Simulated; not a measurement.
Reactions of CH$_{5}$AlOSiTe, SMILES `C1[SiH2][O][AlH][Te]1`.

Isolated molecules relaxed with PBE0-D4/def2-TZVP; ΔE leaves out vibrations. CCSD(T)/CBS adds triple-zeta CCSD(T) − MP2 to the extrapolated MP2 energy (def2 sets, frozen cores). This one scheme is used for every species, atoms too. No spin–orbit coupling; open shells (•) take unrestricted orbitals. Spin–orbit coupling would lower the free atoms: a little for Al, C, O, Si; strongly for Te. def2 core potentials past Kr. Bonds to Te are less sure, by a few kJ/mol each and by 10 to 20 or more in all where they break to atoms, as the def2 sets lack core-valence functions. Each species was taken in one conformer, which may not be the lowest. Close contacts that the SMILES don't draw, and that count in the energies: Al···Te 2.86 Å in `O=C[Te][SiH2][AlH2]`.

**Question.** Order these by ΔE at CCSD(T)/CBS, lowest first. (Estimate.)
A. `C1[SiH2][O][AlH][Te]1` → `O=C[Te][SiH2][AlH2]`
B. `C1[SiH2][O][AlH][Te]1` → `[TeH]C1[O][AlH][SiH2]1`
C. `C1[SiH2][O][AlH][Te]1` → `C[SiH]1[O][Al]1[TeH]`
D. `C1[SiH2][O][AlH][Te]1` → Al• + C• + 5 H• + O• + Si• + Te•

**Answer.** C (+154.0 kJ/mol), B (+405.6 kJ/mol), A (+432.2 kJ/mol), D (+3528.6 kJ/mol).

Largest T1 diagnostic: 0.018, for Al•.

Wall times of runs on species here (10 atoms): PBE0-D4/def2-TZVP relaxation (4 runs), 35 to 71 s each; PBE0-D4/def2-TZVP vibrational analysis, 3.6 min. They ran on 4 threads of Arm Neoverse V1. The hosts were shared, so the times are rough. The program was a development build.
